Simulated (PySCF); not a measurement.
Isomers of C4H4F2O, mass 106.023 u with the commonest isotopes. Computed with PBE0-D3(BJ)/def2-SVP geometry optimisation, gas phase in PySCF. One conformer each, none proved a minimum here; rigid rotors.

**Question.** Order these by dipole moment, smallest first.
A. `[F:1][C@@H:2]1[CH:3]=[CH:4][O:5][C@@H:6]1[F:7]` with F1–C2–C3–C4 -128°, C3–C4–O5–C6 8°, C4–O5–C6–F7 105°, F1–C2–C6–O5 135°
B. `[CH3:1][O:2][C:3]1=[C:4]([F:5])[C@@H:6]1[F:7]` with C1–O2–C3–C4 179°
C. `[CH2:1]=[CH:2][O:3][CH:4]=[C:5]([F:6])[F:7]` with C1–C2–O3–C4 -10°, C2–O3–C4–C5 131°

**Answer.** C (1.36 D), A (2.64 D), B (2.84 D).

**Question.** Order these by radius of gyration √(Σ m r²/M), smallest first.
A. `[CH2:1]=[CH:2][O:3][CH:4]=[C:5]([F:6])[F:7]` with C1–C2–O3–C4 -10°, C2–O3–C4–C5 131°
B. `[F:1][C@@H:2]1[CH:3]=[CH:4][O:5][C@@H:6]1[F:7]` with F1–C2–C3–C4 -128°, C3–C4–O5–C6 8°, C4–O5–C6–F7 105°, F1–C2–C6–O5 135°
C. `[CH3:1][O:2][C:3]1=[C:4]([F:5])[C@@H:6]1[F:7]` with C1–O2–C3–C4 179°

**Answer.** B (1.593 Å), C (1.887 Å), A (1.966 Å).

**Question.** Order these by rotational constant B, smallest first.
A. `[F:1][C@@H:2]1[CH:3]=[CH:4][O:5][C@@H:6]1[F:7]` with F1–C2–C3–C4 -128°, C3–C4–O5–C6 8°, C4–O5–C6–F7 105°, F1–C2–C6–O5 135°
B. `[CH2:1]=[CH:2][O:3][CH:4]=[C:5]([F:6])[F:7]` with C1–C2–O3–C4 -10°, C2–O3–C4–C5 131°
C. `[CH3:1][O:2][C:3]1=[C:4]([F:5])[C@@H:6]1[F:7]` with C1–O2–C3–C4 179°

**Answer.** B (1447 MHz), C (1981 MHz), A (3200 MHz).

```csv
SMILES,point group,Ia (u·Å²),Ib (u·Å²),Ic (u·Å²),κ,μa (D),μb (D),μc (D)
COC1=C(F)[C@@H]1F,C1,132.25,255.12,367.34,-0.51,2.53,0.18,1.28
F[C@@H]1C=CO[C@@H]1F,C1,128.26,157.92,251.59,0.23,1.43,1.58,1.57
C=COC=C(F)F,C1,80.64,349.28,389.37,-0.94,1.07,0.83,0.14
```

Cost: 3 timed runs behind this (PBE0-D3(BJ)/def2-SVP geometry optimisation; inputs of 11 atoms) needed 46 to 85 s of wall time each, on one thread of Arm Neoverse V1 (where recorded). Some hosts were shared, so the times are rough.
